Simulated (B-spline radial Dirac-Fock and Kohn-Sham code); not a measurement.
Model: Dirac-Fock densities. Program: a radial B-spline solver.

Question: This computed X-ray form factor belongs to an atom or ion in its tabulated ground configuration. Which?

```csv
sin θ/λ (Å⁻¹),f₀
0.15,40.739
0.35,35.910
0.5,31.222
1.2,16.818
1.4,14.879
1.8,11.566
2.5,7.342
4,4.442
5,3.454
```

Answer: Pr¹⁷⁺, with 42 electrons in [Kr] 4d6. f₀ tends to the number of electrons as s goes to zero, which the first rows give only roughly, and the rate of fall reflects the nuclear charge, 59.

Question: This computed X-ray form factor belongs to an atom or ion in its tabulated ground configuration. Which?

```csv
sin θ/λ (Å⁻¹),f₀
0.05,76.914
0.1,74.084
0.15,70.339
0.35,55.090
1,27.929
1.1,25.436
1.4,19.901
2.5,11.967
6,4.176
```

Answer: Pt, with 78 electrons in [Xe] 4f14 5d9 6s1. f₀ tends to the number of electrons as s goes to zero, which the first rows give only roughly, and the rate of fall reflects the nuclear charge, 78.

Question: This computed X-ray form factor belongs to an atom or ion in its tabulated ground configuration. Which?

```
sin θ/λ (Å⁻¹)      f₀
          0.2  63.155
          0.3  60.984
          0.4  58.175
         0.45  56.588
          0.5  54.913
          0.6  51.389
          0.8  44.202
          0.9  40.779
          1.4  27.276
```

Answer: Am³⁰⁺, with 65 electrons in [Kr] 4d10 4f14 5s2 5p3. f₀ tends to the number of electrons as s goes to zero, which the first rows give only roughly, and the rate of fall reflects the nuclear charge, 95.

Question: This computed X-ray form factor belongs to an atom or ion in its tabulated ground configuration. Which?

| sin θ/λ (Å⁻¹) | f₀ |
| --- | --- |
| 0.1 | 93.296 |
| 0.15 | 90.200 |
| 0.45 | 65.311 |
| 0.6 | 55.909 |
| 0.9 | 43.282 |
| 1.4 | 30.732 |
| 2.5 | 16.357 |
| 3 | 13.749 |
| 4 | 10.570 |

Answer: No⁶⁺, with 96 electrons in [Rn] 5f10. f₀ tends to the number of electrons as s goes to zero, which the first rows give only roughly, and the rate of fall reflects the nuclear charge, 102.

Question: This computed X-ray form factor belongs to an atom or ion in its tabulated ground configuration. Which?

```tsv
sin θ/λ (Å⁻¹)	f₀
0.1	48.166
0.45	29.367
0.5	27.471
0.8	19.793
1.8	9.214
2.5	5.983
3	5.038
3.5	4.387
5	2.720
```

Answer: Te, with 52 electrons in [Kr] 4d10 5s2 5p4. f₀ tends to the number of electrons as s goes to zero, which the first rows give only roughly, and the rate of fall reflects the nuclear charge, 52.
